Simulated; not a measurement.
Values are calculated unless marked as measured or tabulated.
Ionisation ladder of radium, from Ra44+ to Ra65+. Each ion is in the ground configuration listed by NIST, and IE = E(next ion) - E(this ion). Code: a radial shooting solver on a logarithmic mesh with Libxc functionals. Model: scalar-relativistic Kohn-Sham, exchange-only LDA, spin-polarised, spherical densities, point nucleus; open shells are filled with parallel spins first (spin-orbit coupling, left out, can overturn this in heavy ions).

species,configuration,E (hartree),"IE, Delta-SCF (eV)","IE, NIST (eV)",kind,error (eV)
Ra44+,[Kr] 4d8,-23706.2612,2355.3,2338,theory,+17.3
Ra45+,[Kr] 4d7,-23619.7052,2421.8,2409,theory,+12.8
Ra46+,[Kr] 4d6,-23530.7071,2488.5,2477,theory,+11.5
Ra47+,[Kr] 4d5,-23439.2573,2572.8,2544,theory,+28.8
Ra48+,[Kr] 4d4,-23344.7083,2641.8,2662,theory,-20.2
Ra49+,[Kr] 4d3,-23247.6256,2711.1,2731,theory,-19.9
Ra50+,[Kr] 4d2,-23147.9948,2780.8,2806,theory,-25.2
Ra51+,[Kr] 4d1,-23045.8034,2850.7,2876,theory,-25.3
Ra52+,[Kr],-22941.0420,3221.4,3155,theory,+66.4
Ra53+,[Ar] 3d10 4s2 4p5,-22822.6590,3290.2,3224,theory,+66.2
Ra54+,[Ar] 3d10 4s2 4p4,-22701.7480,3358.0,3298,theory,+60.0
Ra55+,[Ar] 3d10 4s2 4p3,-22578.3429,3445.2,3368,theory,+77.2
Ra56+,[Ar] 3d10 4s2 4p2,-22451.7351,3515.4,3682,theory,-166.6
Ra57+,[Ar] 3d10 4s2 4p1,-22322.5452,3584.8,3762,theory,-177.2
Ra58+,[Ar] 3d10 4s2,-22190.8071,3977.4,3959,theory,+18.4
Ra59+,[Ar] 3d10 4s1,-22044.6411,4057.1,4040,semi-emp.,+17.1
Ra60+,[Ar] 3d10,-21895.5463,6625.6,6565,theory,+60.6
Ra61+,[Ar] 3d9,-21652.0585,6785.3,6718,theory,+67.3
Ra62+,[Ar] 3d8,-21402.7039,6945.8,6881,theory,+64.8
Ra63+,[Ar] 3d7,-21147.4487,7107.2,7056,theory,+51.2
Ra64+,[Ar] 3d6,-20886.2650,7269.0,7222,theory,+47.0
Ra65+,[Ar] 3d5,-20619.1340,7477.7,7380,theory,+97.7

Reference values: NIST Atomic Spectra Database (exp. = measured, semi-emp. = semi-empirical, theory = theoretical value adopted there). The ionisation energy per charge of the ion left behind rises most, in proportion, at Ra60+ ([Ar] 3d10), from 67.618 to 108.62 eV. Open shells are spherical and high-spin; term and fine-structure splittings are not resolved. Spin-orbit splitting is averaged out at the scalar-relativistic level.

Run times: 23 timed runs behind this took 0.13 to 0.31 s of wall time each (median 0.18 s), on one thread (processor not recorded).
